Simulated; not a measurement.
Species: Rb7+. Configuration: [Ne] 3s2 3p5.75 3d10 4s2 5s0.25 (fractional occupations, a model configuration). Method: scalar-relativistic Kohn-Sham, r2SCAN, spin-unpolarised, spherical densities, finite nucleus; meta-GGA in the generalised Kohn-Sham scheme; Fermi nuclear charge, rms radius 4.2036 fm; computed with a radial shooting solver on a logarithmic mesh with Libxc functionals.

Unscreened Slater integrals over Kohn-Sham orbitals (hartree). Empty in this configuration: 4p.

| integral | value |
|---|---|
| F0(5s,5s) | 0.35567 |
| F0(5s,4s) | 0.43333 |
| G0(5s,4s) | 0.029410 |
| F0(5s,3d) | 0.48139 |
| G2(5s,3d) | 0.020484 |
| F0(5s,3p) | 0.48132 |
| G1(5s,3p) | 0.019171 |
| F0(5s,4p) | 0.42717 |
| G1(5s,4p) | 0.042775 |
| F0(4s,4s) | 0.70922 |
| F0(4s,3d) | 0.89275 |
| G2(4s,3d) | 0.083036 |
| F0(4s,3p) | 0.89264 |
| G1(4s,3p) | 0.073679 |
| F0(4s,4p) | 0.68071 |
| G1(4s,4p) | 0.46637 |
| F0(3d,3d) | 1.7767 |
| F2(3d,3d) | 0.86470 |
| F4(3d,3d) | 0.54705 |
| F0(3d,3p) | 1.7555 |
| F2(3d,3p) | 0.84900 |
| G1(3d,3p) | 1.0126 |
| G3(3d,3p) | 0.63532 |
| F0(3d,4p) | 0.83750 |
| F2(3d,4p) | 0.20911 |
| G1(3d,4p) | 0.071572 |
| G3(3d,4p) | 0.068587 |
| F0(3p,3p) | 1.7545 |
| F2(3p,3p) | 0.88326 |
| F0(3p,4p) | 0.83730 |
| F2(3p,4p) | 0.20862 |
| G0(3p,4p) | 0.055223 |
| G2(3p,4p) | 0.065704 |
| F0(4p,4p) | 0.65606 |
| F2(4p,4p) | 0.35090 |

Derived for the open shells (J is the average intra-shell exchange parameter used in DFT+U). 3p: J = F2/5 = 0.1767 hartree.

The calculation behind this took 0.13 s on one thread (processor not recorded).
